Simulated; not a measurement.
Reactions of BClH₅NSi (`NB[SiH2]Cl`).

Program: an electronic-structure code. Geometries: PBE0-D4/def2-TZVP. ΔE: electronic, gas phase. CCSD(T)/CBS adds triple-zeta CCSD(T) − MP2 to the extrapolated MP2 energy (def2 sets, frozen cores). This one scheme is used for every species, atoms too. No spin–orbit coupling; open shells (•) take unrestricted orbitals. Spin–orbit coupling would lower the free atoms: a little for B, Cl, Si. Bonds to Br, Ge are less sure, by a few kJ/mol each and by 10 to 20 or more in all where they break to atoms, as the def2 sets lack core-valence functions. Scalar relativity is left out up to krypton. One conformer a species, not always the lowest.

(1) Order these by ΔE at CCSD(T)/CBS, lowest first. (Best estimate.)
A. `NB[SiH2]Cl` + ethylene → `C=C[SiH2]BN` + HCl
B. `NB[SiH2]Cl` → B• + Cl• + 5 H• + N• + Si•
C. `NB[SiH2]Cl` + `[AlH2][NH][SiH3]` → `[SiH3][NH][AlH][SiH2]Cl` + `BN`
D. `NB[SiH2]Cl` + SiH₄ → `[SiH3]B[SiH2]Cl` + NH₃
E. `NB[SiH2]Cl` + `C[N](C)[GeH3]` → `CN(C)BN` + `Cl[SiH2][GeH3]`
F. `NB[SiH2]Cl` + `N[SiH2]N` → `N[SiH2]N[SiH2]Cl` + `BN`
G. `NB[SiH2]Cl` + HBr → `Cl[SiH2]BBr` + NH₃
H. `NB[SiH2]Cl` → `BN` + `[SiH]Cl`

Largest T1 diagnostic: 0.014, for B•.

## Answers

(1) E (-128.3 kJ/mol), F (-90.4 kJ/mol), C (-19.2 kJ/mol), G (+54.4 kJ/mol), A (+97.8 kJ/mol), D (+160.6 kJ/mol), H (+180.3 kJ/mol), B (+3026.0 kJ/mol).

Wall-clock times of runs on species here (2 to 14 atoms): PBE0-D4/def2-TZVP relaxation (18 runs), 0.65 s to 3.3 min each; PBE0-D4/def2-TZVP vibrational analysis (16 runs), 1.5 s to 5.2 min each. They ran on 2 to 4 threads of various AMD EPYC, Arm Neoverse and Intel Xeon processors (where recorded). Some hosts were shared, and the program was a development build.
